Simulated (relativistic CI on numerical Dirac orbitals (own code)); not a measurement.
# Crystal-field levels of Fm³⁺, 5f11

Calculated by Dirac-Coulomb-Breit CI, KLI orbitals optimised for each configuration, model QED, valence Slater integrals scaled by 0.8, one configuration in a parametric crystal field (own radial code).

Field parameters in Wybourne normalisation. The field is a parameter set, without covalency.

S and J are read from ⟨S²⟩ = S(S + 1) and ⟨J²⟩ = J(J + 1) of each level; they are not fictitious spins.

D4h, B20 = 2200, B40 = 1540, B44 = 3400, B60 = 310, B64 = 420 cm⁻¹, the lowest 16 levels:

| E (cm⁻¹) | Degeneracy | Irrep | S | J |
| --- | --- | --- | --- | --- |
| 0.0 | 2 | Γ6 | 1.41 | 7.50 |
| 1.3 | 2 | Γ7 | 1.41 | 7.50 |
| 306 | 2 | Γ7 | 1.42 | 7.49 |
| 361 | 2 | Γ6 | 1.42 | 7.49 |
| 602 | 2 | Γ7 | 1.42 | 7.49 |
| 714 | 2 | Γ6 | 1.42 | 7.49 |
| 790 | 2 | Γ7 | 1.42 | 7.49 |
| 1018 | 2 | Γ6 | 1.42 | 7.49 |
| 8873 | 2 | Γ6 | 1.00 | 4.51 |
| 9036 | 2 | Γ6 | 1.00 | 4.54 |
| 9249 | 2 | Γ7 | 1.00 | 4.55 |
| 9465 | 2 | Γ7 | 0.99 | 4.53 |
| 9532 | 2 | Γ6 | 1.00 | 4.53 |
| 10872 | 2 | Γ7 | 1.02 | 5.47 |
| 10892 | 2 | Γ6 | 1.03 | 5.49 |
| 11088 | 2 | Γ7 | 1.03 | 5.49 |

Principal g values of the ground doublet: 0.91, 8.81, 8.81.

D4h, B20 = -3440, B40 = -2890, B44 = 1440, B60 = 1970, B64 = -1930 cm⁻¹, the lowest 10 levels:

```json
{"E (cm⁻¹)": "0.0", "Degeneracy": "2", "Irrep": "Γ6", "S": "1.41", "J": "7.49"}
{"E (cm⁻¹)": "26.9", "Degeneracy": "2", "Irrep": "Γ7", "S": "1.42", "J": "7.49"}
{"E (cm⁻¹)": "454", "Degeneracy": "2", "Irrep": "Γ7", "S": "1.42", "J": "7.49"}
{"E (cm⁻¹)": "489", "Degeneracy": "2", "Irrep": "Γ6", "S": "1.42", "J": "7.49"}
{"E (cm⁻¹)": "718", "Degeneracy": "2", "Irrep": "Γ7", "S": "1.42", "J": "7.49"}
{"E (cm⁻¹)": "1054", "Degeneracy": "2", "Irrep": "Γ6", "S": "1.42", "J": "7.48"}
{"E (cm⁻¹)": "1328", "Degeneracy": "2", "Irrep": "Γ6", "S": "1.42", "J": "7.49"}
{"E (cm⁻¹)": "1369", "Degeneracy": "2", "Irrep": "Γ7", "S": "1.42", "J": "7.49"}
{"E (cm⁻¹)": "8981", "Degeneracy": "2", "Irrep": "Γ6", "S": "1.00", "J": "4.52"}
{"E (cm⁻¹)": "9148", "Degeneracy": "2", "Irrep": "Γ7", "S": "1.00", "J": "4.51"}
```

Principal g values of the ground doublet: 0.20, 0.20, 16.78.

D3h, B20 = 2690, B40 = -740, B60 = -1630, B66 = 360 cm⁻¹, the lowest 16 levels:

| E (cm⁻¹) | Degeneracy | S | J |
| --- | --- | --- | --- |
| 0.0 | 2 | 1.42 | 7.50 |
| 128 | 2 | 1.42 | 7.49 |
| 137 | 2 | 1.42 | 7.50 |
| 229 | 2 | 1.41 | 7.49 |
| 301 | 2 | 1.42 | 7.50 |
| 596 | 2 | 1.42 | 7.50 |
| 667 | 2 | 1.42 | 7.50 |
| 982 | 2 | 1.42 | 7.50 |
| 8720 | 2 | 1.01 | 4.52 |
| 8991 | 2 | 1.01 | 4.59 |
| 9086 | 2 | 1.00 | 4.56 |
| 9288 | 2 | 0.99 | 4.51 |
| 9485 | 2 | 1.00 | 4.50 |
| 11114 | 2 | 1.02 | 5.50 |
| 11115 | 2 | 1.02 | 5.51 |
| 11136 | 2 | 1.02 | 5.50 |

Principal g values of the ground doublet: 0.66, 8.78, 8.78.

The next free-ion level lies 8806 cm⁻¹ above the lowest; the field splits the ground level into components whose J stays near 15/2 as long as their spread is small against that gap.

Levels of this model without a field, named by their leading LS term (the scale mimics covalency, so terms lie below those of the real free ion): 4I°_15/2 0, 2G°_9/2 8806, 2H°_11/2 10740, 4I°_13/2 12697, 2P°_3/2 13890, 4I°_9/2 19990, 2D°_5/2 21214, 4G°_11/2 22269 cm⁻¹.
